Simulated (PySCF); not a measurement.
Gas-phase equilibrium of 1 mol SF₆, 8.9 mol O₂ at 1600 K and 0.00133 bar, among 22 species (S₂O, SO₂, SF₆, O₂, F₂, O, S₂, SF, SOF₂, S₆, F, FO, O₃, SO, S₈, SF₂, S, SF₃, F₂O, SF₄, SF₅, SO₃). Only gases are allowed; each row takes one source of thermochemistry for all species, and Cantera finds the minimum.

Method: PySCF energies plus ideal-gas RRHO corrections (1 bar). S°(298 K) at PBE0/def2-TZVP differs from the NASA 1993 table for SF₄ (-5 J/mol/K); whether the harmonic model or the table's entry is off was not settled. † marks an energy on the PBE0/def2-TZVP geometry and frequencies; other levels use their own. CCSD(T) freezes the core. Open shells (unrestricted) among the columns below: O₂ (multiplicity 3), F (multiplicity 2, electronic degeneracy 6), SO (multiplicity 3); the rest are closed-shell singlets. Spin-orbit splitting is ignored; it lowers the true energy and changes the entropy of F. CCSD(T) isn't extrapolated to the basis-set limit. The harmonic model lacks anharmonicity and excited electronic states, which grow with temperature; levels with a mode under 35 cm⁻¹ are left out. Warning, large T1 diagnostic: SO₂ (CCSD(T)/def2-SVP†).

Molecules larger than those listed are left out. Table species left out: FO2, FS2F (FSSF), SO2F2, S2F2 (SSF2).

Mole fractions:

```csv
thermochemistry,x O₂,x F,x SF₆,x SOF₂,x SO₂,x SO,x F₂,x SF₄
CCSD(T)/def2-SVP†,0.53,0.40,<1e-12,0.00037,0.045,0.021,3.0e-7,3.0e-10
PBE/def2-SVP,0.63,0.30,6.2e-8,0.072,0.00032,2.0e-5,0.0012,0.00089
PBE/def2-TZVP†,0.63,0.30,1.6e-8,0.073,0.0011,6.0e-7,0.00038,0.00019
LDA/def2-TZVP†,0.86,0.034,0.075,0.0099,4.2e-7,2.8e-12,0.014,0.011
ωB97M-V/def2-TZVP†,0.60,0.33,2.2e-10,0.050,0.022,5.2e-6,4.5e-6,3.0e-6
ωB97X-V/def2-TZVP†,0.61,0.32,4.0e-10,0.058,0.015,1.4e-5,4.3e-6,4.0e-6
```
The most sensitive of these is SF₆: it spans a factor of 10^10.9 over these rows; at this temperature one factor of ten is RT ln 10 = 31 kJ/mol.
